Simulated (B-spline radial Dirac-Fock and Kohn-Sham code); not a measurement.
**Ionisation of each subshell: Db⁸⁵⁺**

System: Db⁸⁵⁺, configuration 1s2 2s2 2p6 3s2 3p6 3d2 (predicted ground configuration); nuclear rms radius 5.9599 fm (A = 268).

The run's input, task.json:

```json
{"items": [{
  "Z": 105,
  "q": 85,
  "cfg": [[1, 0, 2], [2, 0, 2], [2, 1, 6], [3, 0, 2], [3, 1, 6], [3, 2, 2]],
  "A": 268,
  "rrms": 5.9599,
  "do": ["binding"]
}]}
```

Launch: `python xray_run.py task.json out`

These are calculated numbers from a radial atomic solver; the model is Dirac-Fock ΔSCF + Breit + QED. Correlation and solid-state effects are left out. Energies are counted from the vacuum level.

All terms are in eV, carry their sign (relaxation lowers the binding energy) and add up to the binding energy; ⟨r⟩ is the mean radius of the orbital in the initial state.

```tsv
subshell	−ε (Koopmans)	relaxation	Breit	self-energy	vacuum polarisation	binding energy	⟨r⟩ (bohr)
K (1s)	169924.5	-51.86	-771.01	-601.54	186.30	168686.4	0.011
L1 (2s)	39794.4	-12.94	-102.85	-110.63	33.93	39601.9	0.045
L2 (2p1/2)	38852.6	-17.72	-168.08	-19.24	6.70	38654.3	0.036
L3 (2p3/2)	31174.5	-11.62	-75.73	-10.99	-0.78	31075.4	0.048
M1 (3s)	15367.8	-1.76	-25.21	-28.57	8.92	15321.2	0.114
M2 (3p1/2)	14975.8	-2.35	-40.84	-6.15	2.06	14928.5	0.106
M3 (3p3/2)	12935.9	-1.48	-18.31	-3.87	-0.21	12912.0	0.125
M4,5 (3d)	12261.0	-1.95	-11.72	0.35	-0.23	12247.5	0.111
```

For the deepest level, K (1s), the Breit terms make up -0.457 % of the binding energy, QED -0.246 % and orbital relaxation -0.031 %.

Spin-orbit splittings: 2p 7578.9 eV, 3p 2016.5 eV.

Going to the tabulated ground configuration of the next ion removes an electron from M4,5 (3d), computed at 12247.5 eV. NIST lists 12480 ± 220 eV as the ionisation energy of this species (theoretical), +232.51 eV from the computed value. Where a p, d or f shell is open in either ion the computed value averages over both j values and all terms, while the table refers to the lowest levels; that difference holds spin-orbit splitting (largest in heavy or highly charged ions), term energies where several electrons share open shells, and correlation, and it can reach 10 % or more.
